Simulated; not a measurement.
Results of a calculation; reference values are marked as such.
Species: No56+. Configuration: [Kr] 4d9 4f1 (not the ground configuration). Level of theory: Dirac Kohn-Sham, PBE, spin-unpolarised, spherical densities, finite nucleus; open shells fill j = l - 1/2 first; Fermi nuclear charge, rms radius 5.9 fm (estimated from 0.836 A^(1/3) + 0.57 fm) (a radial shooting solver on a logarithmic mesh with Libxc functionals).

Unscreened Slater integrals over Kohn-Sham orbitals (eV). Large and small components are both included. Empty in this configuration: 4f7/2.

| integral | value |
|---|---|
| F0(4f5/2,4f5/2) | 98.475 |
| F2(4f5/2,4f5/2) | 53.116 |
| F4(4f5/2,4f5/2) | 34.929 |
| F0(4f5/2,4d5/2) | 91.760 |
| F2(4f5/2,4d5/2) | 45.036 |
| F4(4f5/2,4d5/2) | 29.015 |
| G1(4f5/2,4d5/2) | 42.854 |
| G3(4f5/2,4d5/2) | 30.373 |
| G5(4f5/2,4d5/2) | 22.563 |
| F0(4f5/2,4d3/2) | 93.334 |
| F2(4f5/2,4d3/2) | 46.184 |
| G1(4f5/2,4d3/2) | 45.889 |
| G3(4f5/2,4d3/2) | 32.165 |
| F0(4f5/2,4p3/2) | 90.836 |
| F2(4f5/2,4p3/2) | 44.714 |
| G2(4f5/2,4p3/2) | 32.602 |
| G4(4f5/2,4p3/2) | 24.513 |
| F0(4f5/2,4f7/2) | 97.761 |
| F2(4f5/2,4f7/2) | 52.851 |
| F4(4f5/2,4f7/2) | 34.784 |
| G2(4f5/2,4f7/2) | 52.026 |
| G4(4f5/2,4f7/2) | 34.264 |
| G6(4f5/2,4f7/2) | 25.176 |
| F0(4d5/2,4d5/2) | 88.005 |
| F2(4d5/2,4d5/2) | 44.564 |
| F4(4d5/2,4d5/2) | 30.353 |
| F0(4d5/2,4d3/2) | 89.317 |
| F2(4d5/2,4d3/2) | 45.043 |
| G2(4d5/2,4d3/2) | 44.514 |
| G4(4d5/2,4d3/2) | 30.343 |
| F0(4d5/2,4p3/2) | 87.163 |
| F2(4d5/2,4p3/2) | 44.178 |
| G1(4d5/2,4p3/2) | 54.138 |
| G3(4d5/2,4p3/2) | 34.866 |
| F0(4d5/2,4f7/2) | 91.195 |
| F2(4d5/2,4f7/2) | 45.108 |
| F4(4d5/2,4f7/2) | 29.182 |
| G1(4d5/2,4f7/2) | 43.587 |
| G3(4d5/2,4f7/2) | 30.882 |
| G5(4d5/2,4f7/2) | 22.941 |
| F0(4d3/2,4d3/2) | 90.720 |
| F2(4d3/2,4d3/2) | 45.685 |
| F0(4d3/2,4p3/2) | 88.415 |
| F2(4d3/2,4p3/2) | 44.498 |
| G1(4d3/2,4p3/2) | 53.292 |
| G3(4d3/2,4p3/2) | 34.497 |
| F0(4d3/2,4f7/2) | 92.735 |
| F2(4d3/2,4f7/2) | 46.221 |
| G3(4d3/2,4f7/2) | 32.145 |
| G5(4d3/2,4f7/2) | 23.761 |
| F0(4p3/2,4p3/2) | 86.651 |
| F2(4p3/2,4p3/2) | 44.612 |
| F0(4p3/2,4f7/2) | 90.303 |
| F2(4p3/2,4f7/2) | 44.825 |
| G2(4p3/2,4f7/2) | 33.136 |
| G4(4p3/2,4f7/2) | 24.887 |
| F0(4f7/2,4f7/2) | 97.071 |
| F2(4f7/2,4f7/2) | 52.617 |
| F4(4f7/2,4f7/2) | 34.664 |
| F6(4f7/2,4f7/2) | 25.474 |

The run behind this took 0.18 s (wall time) on one thread (processor not recorded).
